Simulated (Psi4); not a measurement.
H$_{4}$Cl$_{2}$Ga$_{2}$, singlet, geometry from GFN2-xTB (such geometries of metal compounds can be far from the true shape).

Here is a job for Psi4.
```
memory 2 GB

molecule {
0 1
  Ga    1.62823657   -0.00036329   -0.00619101
  Ga   -1.62823657    0.00036329    0.00619101
  Cl    0.00032830    1.60113949   -0.00761274
  H     2.36593194    0.00596088    1.35574437
  H     2.35555095   -0.00701433   -1.37369677
  Cl   -0.00032830   -1.60113949    0.00761274
  H    -2.35555095    0.00701433    1.37369677
  H    -2.36593194   -0.00596088   -1.35574437
}

set basis sto-3g

energy('scf')
print_variables()
```

**Question.** What is the computed number of basis functions (HF/STO-3G in Psi4)?

**Answer.** 58

**Question.** What dipole moment does HF/STO-3G give?

**Answer.** 0.00 D

**Question.** Give the nuclear repulsion energy at the level HF/STO-3G.

**Answer.** 773.8936 Eh
